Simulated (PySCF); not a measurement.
Isomers of C4H11FOSi. Method: TDDFT PBE0/def2-SVPD, vertical, gas phase, core orbitals frozen in the response in PySCF 2.14.0, density-fitted response routines. Geometries: GFN2-xTB; one conformer of each isolated species. Triplets are in the Tamm–Dancoff approximation.

A. `CC(C)O[Si@H](C)F`
B. `CC(C)(F)[SiH2]OC`
C. `CO[SiH2]CCCF`
D. `CC(C)(CF)O[SiH3]`

Lowest singlet levels (six at most, fewer where fewer were computed) with oscillator strengths:

1. 176 nm (f 0.004); 166 nm (f 0.033); 163 nm (f 0.018); 158 nm (f 0.027); 154 nm (f 0.027); 151 nm (f 0.008); T1 6.75 eV
2. 175 nm (f 0.022); 173 nm (f 0.013); 164 nm (f 0.006); 158 nm (f 0.020); 155 nm (f 0.131); 154 nm (f 0.054); T1 6.72 eV
3. 175 nm (f 0.003); 165 nm (f 0.009); 159 nm (f 0.002); 152 nm (f 0.023); 152 nm (f 0.005); 149 nm (f 0.019); T1 6.78 eV
4. 156 nm (f 0.031); 152 nm (f 0.024); 150 nm (f 0.044); 149 nm (f 0.036); 144 nm (f 0.046); 143 nm (f 0.053); T1 7.69 eV

Problem. Match each spectrum to its molecule.

Solution. 1 = C, 2 = B, 3 = D, 4 = A.
- A: S1 at 7.97 eV, HOMO→LUMO (79%), HOMO→LUMO+1 (13%); Löwdin shares by element: HOMO oxygen 41%, carbon 12% or more, silicon 11%, hydrogen 8% or more (atoms not listed hold the other 28%); LUMO carbon 33% or more, silicon 16% (atoms not listed hold the other 51%); HOMO -8.41 and LUMO 0.71 eV.
- B: S1 at 7.08 eV, HOMO→LUMO (72%), HOMO-1→LUMO (22%); Löwdin shares by element: HOMO carbon 27% or more, silicon 18%, fluorine 18%, oxygen 7% (atoms not listed hold the other 30%); LUMO silicon 28%, hydrogen 19% or more, carbon 16% or more (atoms not listed hold the other 37%); HOMO -7.96 and LUMO 0.31 eV.
- C: S1 at 7.06 eV, HOMO→LUMO (97%); Löwdin shares by element: HOMO oxygen 50%, silicon 14%, carbon 10% or more, hydrogen 8% or more (atoms not listed hold the other 19%); LUMO silicon 27%, hydrogen 21% or more, carbon 15% or more (atoms not listed hold the other 37%); HOMO -8.19 and LUMO 0.31 eV.
- D: S1 at 7.08 eV, HOMO→LUMO (91%); Löwdin shares by element: HOMO oxygen 41%, silicon 13%, hydrogen 10% or more, carbon 8% or more (atoms not listed hold the other 28%); LUMO silicon 24%, carbon 15% or more, hydrogen 7% or more (atoms not listed hold the other 53%); HOMO -8.06 and LUMO 0.34 eV.
B and C have S1 within 0.02 eV of each other; their strongest listed levels stand at 7.99 eV (f 0.131) and 7.49 eV (f 0.033).
B and D have S1 within 0.01 eV of each other; their strongest listed levels stand at 7.99 eV (f 0.131) and 8.15 eV (f 0.023).
C and D have S1 within 0.03 eV of each other; their strongest listed levels stand at 7.49 eV (f 0.033) and 8.15 eV (f 0.023).

Time and hardware: 4 timed runs behind this (TDDFT PBE0/def2-SVPD; inputs of 18 atoms) took 35 to 46 s of wall time each, on one thread of Intel Xeon 6975P-C or Intel Xeon Platinum 8581C. The hosts were shared, so the times are rough.
